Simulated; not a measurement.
Results of a calculation; reference values are marked as such.
No3+, 99 electrons, occupied as [Rn] 5f13.

Level of theory: Dirac Kohn-Sham, PBE, spin-unpolarised, spherical densities, finite nucleus; open shells fill j = l - 1/2 first; Fermi nuclear charge, rms radius 5.9 fm (estimated from 0.836 A^(1/3) + 0.57 fm) (a radial shooting solver on a logarithmic mesh with Libxc functionals).

Energy parts (hartree):
| part | energy |
|---|---|
| total | -36757.9846 |
| kinetic | 48008.8323 |
| electron-nucleus | -97585.5114 |
| Hartree | 13400.9994 |
| exchange-correlation | -582.3050 |

Orbitals (lengths in bohr, moments of r in powers of bohr):
| orbital | occ. | eigenvalue (hartree) | <r^4> | small-component weight |
|---|---|---|---|---|
| 1s1/2 | 2 | -5493.984 | 1.109e-07 | 1.63e-01 |
| 2s1/2 | 2 | -1069.656 | 0.00001418 | 3.92e-02 |
| 2p1/2 | 2 | -1037.096 | 7.781e-06 | 3.96e-02 |
| 2p3/2 | 4 | -798.7401 | 0.00001798 | 3.18e-02 |
| 3s1/2 | 2 | -279.2944 | 0.0005041 | 1.37e-02 |
| 3p1/2 | 2 | -263.9520 | 0.0004171 | 1.37e-02 |
| 3p3/2 | 4 | -207.5710 | 0.0007648 | 1.14e-02 |
| 3d3/2 | 4 | -183.4607 | 0.0004708 | 1.13e-02 |
| 3d5/2 | 6 | -172.8022 | 0.0005551 | 1.07e-02 |
| 4s1/2 | 2 | -75.95672 | 0.009740 | 5.16e-03 |
| 4p1/2 | 2 | -68.73222 | 0.009625 | 5.07e-03 |
| 4p3/2 | 4 | -53.29121 | 0.01640 | 4.18e-03 |
| 4d3/2 | 4 | -41.91503 | 0.01622 | 3.96e-03 |
| 4d5/2 | 6 | -39.20663 | 0.01863 | 3.76e-03 |
| 4f5/2 | 6 | -24.21628 | 0.01689 | 3.42e-03 |
| 4f7/2 | 8 | -23.45500 | 0.01803 | 3.34e-03 |
| 5s1/2 | 2 | -18.40904 | 0.1556 | 1.82e-03 |
| 5p1/2 | 2 | -15.37755 | 0.1776 | 1.72e-03 |
| 5p3/2 | 4 | -11.31036 | 0.3075 | 1.37e-03 |
| 5d3/2 | 4 | -6.87709 | 0.4633 | 1.15e-03 |
| 5d5/2 | 6 | -6.27908 | 0.5431 | 1.07e-03 |
| 6s1/2 | 2 | -3.43334 | 3.674 | 4.46e-04 |
| 6p1/2 | 2 | -2.50897 | 5.686 | 3.63e-04 |
| 6p3/2 | 4 | -1.86013 | 11.69 | 2.50e-04 |
| 5f5/2 | 6 | -1.38404 | 2.871 | 6.09e-04 |
| 5f7/2 | 7 | -1.29352 | 3.337 | 5.78e-04 |

The highest occupied level is 5f7/2 at -35.198 eV. The density falls to 0.001 e/bohr^3 at r = 3.27 bohr. The electron density at the nucleus is 1.449e+07 e/bohr^3.

The run behind this took 0.21 s on one thread (processor not recorded).
